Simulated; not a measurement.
Results of a calculation; reference values are marked as such.
Lv I, configuration [Rn] 5f14 6d9 7s2 7p4 6f1 (a chosen configuration; the ground configuration is not known). Level of theory: scalar-relativistic Kohn-Sham, PBE, spin-polarised, spherical densities, finite nucleus; open shells are filled with parallel spins first (spin-orbit coupling, left out, can overturn this in heavy ions); Fermi nuclear charge, rms radius 6.12 fm (estimated from 0.836 A^(1/3) + 0.57 fm) (a radial shooting solver on a logarithmic mesh with Libxc functionals).

Normalised radial functions P(r) = r R(r), r in bohr:

```
   r/bohr * 6d down, o 7p down (the largest magnitude, 1, reaches the edge; | marks zero, & curves that meet)
 0.001583                             &
 0.002288                             &
 0.003305                             &
 0.004776                             *o
 0.006956                             *o
  0.01005                             * o
  0.01452                             |*o
  0.02098                             | &
  0.03056                             | o *
  0.04415                             o     *
  0.06379                          o  |      *
  0.09216                          o  |   *
   0.1332                         *   |o
   0.1939                   *         |   o
   0.2802                            &|
   0.4049                       o     |            *
    0.585                             | o    *
    0.852            *                |        o
    1.231  *                          o
    1.779           *  o              |
     2.57          o           *      |
    3.713                 o          *|
    5.407                         o   *
    7.813                            o*
    11.29                             &
    16.31                             &
    23.75                             &
    34.32                             &
    49.59                             &
```

6d down: eigenvalue -35.458 eV, 3 radial nodes at r = 0.113, 0.285, 0.656 bohr, <r> = 1.38 bohr, 90 % of the charge inside 2.00 bohr. 7p down: eigenvalue -10.544 eV, 5 radial nodes at r = 0.0430, 0.122, 0.269, 0.558, 1.24 bohr, <r> = 2.75 bohr, 90 % of the charge inside 4.01 bohr.

Time and hardware: the calculation behind this took 0.76 s of wall time on one thread (processor not recorded).
